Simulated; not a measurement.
## What each rung costs, and what it gives

Saddle point of CH6ClFSi, closed shell (SiH₂ClF ([F][SiH2][Cl]) + CH₄ → CH₅ClSi ([CH3][SiH2][Cl]) + HF; bonds formed: Si1–C7, F2–H6; bonds broken: Si1–F2, H6–C7), PBE0-D4/def2-TZVP structure:

```
10
angstrom
Si -0.8718 0.4898 -0.0909
F -1.1936 -1.3328 -0.5335
H -1.2519 0.8394 -1.4669
H -1.8004 0.3284 1.0369
Cl -0.0636 2.3713 0.4702
H -0.0169 -1.0667 -0.2214
C 1.0168 -0.3804 0.1451
H 1.1929 -0.1004 1.1809
H 1.5707 0.2527 -0.5440
H 1.4180 -1.4013 0.0237
```

Barriers are electronic and count from the start structure reached by relaxing down the imaginary mode.

Computed with an electronic-structure code (basis: as named in each row); correlated methods freeze the cores. B3LYP uses VWN-RPA correlation. Extrapolation: Hartree–Fock as exp(−7.88 √X), correlation as X^−2.97.

Times are rough, for one single point on 3 threads of a shared host (Intel Xeon).

The estimate by CCSD(T) at an estimated basis limit (MP2 extrapolated from triple and quadruple zeta, plus CCSD(T) − MP2 in triple zeta) is 289.8 kJ/mol.

```csv
method,basis,time (s),barrier (kJ/mol),method less estimate
HF,STO-3G,under 1,470.3,180.5
PBE-D4,STO-3G,under 1,263.6,-26.2
SPW92,def2-SVP,under 1,187.3,-102.5
PBE-D4,def2-SVP,under 1,230.4,-59.4
B3LYP-D4,6-31G,under 1,247.0,-42.8
SPW92,def2-TZVPP,1,199.6,-90.2
PBE0-D4,def2-SVP,1,249.5,-40.3
BLYP-D4,def2-TZVPP,2,274.9,-14.9
PBE-D4,def2-TZVPP,2,243.5,-46.3
B3LYP-D4,def2-TZVPP,2,288.2,-1.6
BHLYP-D4,def2-TZVPP,2,312.5,22.7
PBE0-D4,def2-TZVPP,2,263.5,-26.3
CAM-B3LYP-D4,def2-TZVPP,2,289.8,0.0
r2SCAN-D4,def2-TZVPP,3,265.8,-24.0
r2SCAN0-D4,def2-TZVPP,3,277.7,-12.1
wB97M-V,def2-SVP,4,262.4,-27.4
RPA on PBE,def2-TZVPP,4,294.3,4.5
B2PLYP,def2-TZVPP,4,295.6,5.8
PBE-QIDH,def2-TZVPP,4,280.2,-9.6
CCSD(T),def2-SVP,4,300.2,10.4
B97M-V,def2-TZVPP,5,291.1,1.3
wB97M-V,def2-TZVPP,5,277.4,-12.4
wB97X-V,def2-TZVPP,6,283.0,-6.8
MP2,def2-QZVPP,17,283.4,-6.4
CCSD(T),def2-TZVPP,34,293.4,3.7
```

All methods are single points on the PBE0-D4 structures.

The T1 diagnostic stays at or below 0.011.

Labels in which every atom is bracketed show which atoms are joined, not bond orders.
